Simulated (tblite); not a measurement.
Species: C₄H₆ClN₂P.
Z-matrix (Å and degrees, GFN2-xTB geometry), rows numbered from 1:
```
C 
C   1  1.5256
N   2  1.4430  1  110.95
N   3  1.3179  2  118.98  1    95.75
C   4  1.3057  3  111.18  2  -177.50
P   5  1.7564  4  116.21  3     0.19
C   3  1.3495  2  126.19  1   -81.02
Cl  7  1.7107  3  119.54  2    -3.16
H   1  1.0871  2  110.42  3    62.17
H   1  1.0862  2  109.88  3  -177.90
H   1  1.0872  2  110.03  3   -58.03
H   2  1.0913  1  110.40  3   117.64
H   2  1.0926  1  110.51  3  -120.85
H   5  1.0751  4  118.37  3  -179.77
```

Calculated harmonic vibrations of the isolated species, GFN2-xTB (tblite), most abundant isotopes, no scaling. Errors from tens to a few hundred cm⁻¹ against measured bands are possible. One conformer, not necessarily the lowest.

Harmonic wavenumbers (cm⁻¹): 65.4, 105.6, 188.2, 198.4, 232.7, 332.6, 363.1, 435.8, 472.0, 575.2, 607.3, 715.8, 802.2, 818.7, 846.3, 952.9, 1034.3, 1075.7, 1088.8, 1098.5, 1181.4, 1228.6, 1315.2, 1335.5, 1370.4, 1403.9, 1435.2, 1456.1, 1485.1, 1490.8, 2973.9, 2998.1, 3049.5, 3050.6, 3056.6, 3128.7.

A = 1924, B = 1459, C = 893.5 MHz; mass 147.996 u (most abundant isotopes); point group C1, symmetry number 1.

Task: Zero-point energy?

Result: ½Σν̃ = 21985 cm⁻¹ = 262.99 kJ/mol.

Task: Entropy at 298.15 K, 1 bar (ideal gas, RRHO, classical rotation)?

Result: Translation 171.18, rotation 122.34, vibration 84.60: S = 378.1 J/(mol K).

Task: And Cp and H(298.15 K) − H(0)?

Result: Cp = 129.05 J/(mol K), of which vibrations give 95.79 (their classical limit is 36 R = 299.3); H(298.15 K) − H(0) = 23.91 kJ/mol without the zero-point energy, 14.00 from vibrations.

Task: What must be added to the electronic energy to get the Gibbs energy at 298.15 K and 1 bar?

Result: ZPE + [H(298.15 K) − H(0)] − T·S = 262.99 + 23.91 − 112.74 = 174.16 kJ/mol.

Task: Which modes carry the vibrational entropy at 298.15 K?

Result: 65.4 cm⁻¹: 17.94; 105.6 cm⁻¹: 14.01; 188.2 cm⁻¹: 9.40; 198.4 cm⁻¹: 8.99; 232.7 cm⁻¹: 7.77; 332.6 cm⁻¹: 5.22 J/(mol K); the other 30 give 21.28 together.

Task: Blend soft modes into free rotors: weight 1/[1 + (100 cm⁻¹/ν̃)⁴] for the oscillator and the rest for a rotor with moment μB/(μ + B), μ = h/(8π²ν), B = 10⁻⁴⁴ kg m². What vibrational entropy results?

Result: 80.07 J/(mol K) in place of 84.60, which changes −T·S at 298.15 K by +1.35 kJ/mol.

Hindered rotation and anharmonicity are outside this model. Other conformers, if any are populated, would add a mixing term that is left out. The structure is chiral; the term R ln 2 for an equal mix with its mirror image is left out.
